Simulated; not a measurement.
Species: Po14+. Configuration: [Xe] 4f14 5d2.

Calculated with a radial shooting solver on a logarithmic mesh with Libxc functionals: Dirac Kohn-Sham, exchange-only PBE, spin-unpolarised, spherical densities, finite nucleus; open shells fill j = l - 1/2 first; Fermi nuclear charge, rms radius 5.5628 fm.

Energy parts (eV):
total: -603409.17
kinetic: 708473.08
electron-nucleus: -1513289.63
Hartree: 212088.13
exchange: -10680.74

Orbitals (lengths in bohr, moments of r in powers of bohr; r(90%) holds 90 % of the orbital's charge):
orbital,occ.,eigenvalue (eV),<r>,r(90%),small-component weight
1s1/2,2,-93307.84,0.01554,0.0285,1.03e-01
2s1/2,2,-17048.67,0.06468,0.102,2.39e-02
2p1/2,2,-16407.03,0.05291,0.0887,2.40e-02
2p3/2,4,-13950.61,0.06208,0.101,2.10e-02
3s1/2,2,-4338.222,0.1681,0.248,8.09e-03
3p1/2,2,-4046.146,0.1586,0.239,8.04e-03
3p3/2,4,-3493.871,0.1753,0.262,7.16e-03
3d3/2,4,-3014.084,0.1520,0.236,7.05e-03
3d5/2,6,-2897.357,0.1570,0.243,6.81e-03
4s1/2,2,-1209.443,0.3694,0.530,2.83e-03
4p1/2,2,-1081.380,0.3697,0.536,2.73e-03
4p3/2,4,-943.7983,0.4042,0.585,2.39e-03
4d3/2,4,-735.0435,0.4062,0.604,2.19e-03
4d5/2,6,-709.2612,0.4170,0.619,2.10e-03
4f5/2,6,-437.3099,0.4201,0.660,1.76e-03
4f7/2,8,-431.1934,0.4257,0.668,1.73e-03
5s1/2,2,-419.9842,0.7796,1.10,8.68e-04
5p1/2,2,-372.4300,0.8139,1.15,7.97e-04
5p3/2,4,-340.7270,0.8794,1.24,7.07e-04
5d3/2,2,-268.1670,0.9732,1.39,5.79e-04
5d5/2,0,-262.9437,0.9929,1.42,5.61e-04
6s1/2,0,-207.8419,1.451,2.00,3.46e-04
6p1/2,0,-188.9737,1.529,2.12,3.20e-04
6p3/2,0,-178.1473,1.618,2.24,2.97e-04

The highest occupied level is 5d3/2 at -268.17 eV. The electron density at the nucleus is 3.216e+06 e/bohr^3. For comparison, the ionisation energy in NIST's Atomic Spectra Database is 281 eV (theoretical). In exact Kohn-Sham theory the highest level is minus the ionisation energy; the functional's error, spin-orbit coupling or QED terms that a run lacks, the filling of open shells and the uncertainty of a tabulated value can all part the two. The density falls to 0.001 e/bohr^3 at r = 2.06 bohr. Summed over all electrons, <r^2> = 15.30 bohr^2, which gives a Langevin (diamagnetic) susceptibility term of -12.1 x 10^-6 cm^3/mol.

Beside tabulated values, note that spin-unpolarised runs miss the spin-polarisation part of the exchange energy of open shells.

Cost: the calculation behind this needed 0.14 s of wall time on one thread (processor not recorded).
